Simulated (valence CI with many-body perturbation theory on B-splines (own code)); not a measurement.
Valence orbitals of Db XLII

Method: relativistic CI+MBPT: four valence electrons over a frozen Dirac-Fock core [Kr] 4d10 4f14, a basis of 11 s, 11 p, 9 d, 7 f, 5 g, 2 h, 1 i functions for each j, with the one-electron correlation potential Σ1 (screened to all orders), the two-electron term Σ2, the three-electron term Σ3, Breit, model QED; selected single and double excitations, second order for the rest (own B-spline code, finite nucleus).

The last digits are not significant, and no measured levels were compared; by estimate large intervals hold to a few tenths of a per cent, small ones and those within an open d or f shell to about a per cent. The list stops below the first excitations out of the core. The start configuration was taken from a lighter ion of the sequence.

These are the spectroscopic orbitals of the CI (the correlating ones are not listed), shaped by the core and the other valence electrons. h is the expectation value of the core's Dirac-Fock operator, without the valence repulsion; Σ1 is computed up to l = 3 at one energy for each symmetry, that of its lowest orbital but kept below the first core excitation, so for empty shells it is not the orbital's own correlation shift; Breit and QED include the response of the core.

| Orbital | h (hartree) | Σ1 (cm⁻¹) | Breit (cm⁻¹) | QED (cm⁻¹) | ⟨r⟩ (bohr) |
| --- | --- | --- | --- | --- | --- |
| 5s1/2 | -72.415 | -27430 | 17908 | 13553 | 0.4809 |
| 6s1/2 | -44.643 | -9585 | 8232 | 6319 | 0.7812 |
| 7s1/2 | -30.381 | -4654 | 4403 | 3455 | 1.153 |
| 8s1/2 | -22.031 | -2675 | 2677 | 2109 | 1.595 |
| 5p1/2 | -68.825 | -27897 | 27175 | 2462 | 0.4864 |
| 6p1/2 | -42.805 | -9791 | 12554 | 1149 | 0.7968 |
| 7p1/2 | -29.323 | -4846 | 6763 | 641 | 1.176 |
| 8p1/2 | -21.367 | -2813 | 4158 | 395 | 1.626 |
| 5p3/2 | -62.145 | -20203 | 11879 | 2663 | 0.5420 |
| 6p3/2 | -39.54 | -7837 | 5759 | 1302 | 0.8652 |
| 7p3/2 | -27.463 | -4052 | 3820 | 744 | 1.258 |
| 8p3/2 | -20.205 | -2411 | 2388 | 466 | 1.722 |
| 5d3/2 | -56.667 | -18411 | 9749 | -451 | 0.5544 |
| 6d3/2 | -36.676 | -7606 | 4893 | -218 | 0.8934 |
| 7d3/2 | -25.78 | -4076 | 2847 | -124 | 1.301 |
| 5d5/2 | -55.468 | -16857 | 6444 | 60.2 | 0.5682 |
| 6d5/2 | -36.064 | -7082 | 3221 | 37.2 | 0.9099 |
| 7d5/2 | -25.421 | -3817 | 1922 | 23.9 | 1.321 |
| 5f5/2 | -48.814 | -15115 | 3375 | -514 | 0.5807 |
| 6f5/2 | -32.637 | -6673 | 1830 | -271 | 0.9425 |
| 5f7/2 | -48.482 | -14446 | 1702 | -291 | 0.5859 |
| 6f7/2 | -32.46 | -6361 | 875 | -152 | 0.9486 |
| 5g7/2 | -42.268 |  | 859 | -130 | 0.5811 |
| 5g9/2 | -42.217 |  | 46.0 | -68.3 | 0.5827 |

Among the shells of the start configuration 5s2 5p2, Σ1 is largest in size for 5p1/2, where it is 0.18 % of h.

Lowest root of each symmetry, sizes in configuration state functions:

| J | Parity | Roots | Reference | Variational | Second order | Change by selected CI (cm⁻¹) | Change by second order (cm⁻¹) |
| --- | --- | --- | --- | --- | --- | --- | --- |
| 0 | even | 2 | 33 | 4365 | 44703 | -7364 | -3 |
| 1 | even | 2 | 65 | 11457 | 122068 | -6135 | -9 |
| 2 | even | 2 | 95 | 12107 | 197195 | -6695 | -11 |
| 1 | odd | 2 | 63 | 12069 | 150974 | -7497 | -11 |
| 2 | odd | 3 | 76 | 19300 | 170025 | -5908 | -10 |

Cost: the run behind this took 82 s on one thread of Arm Neoverse V2. The host was shared, so the time is rough.
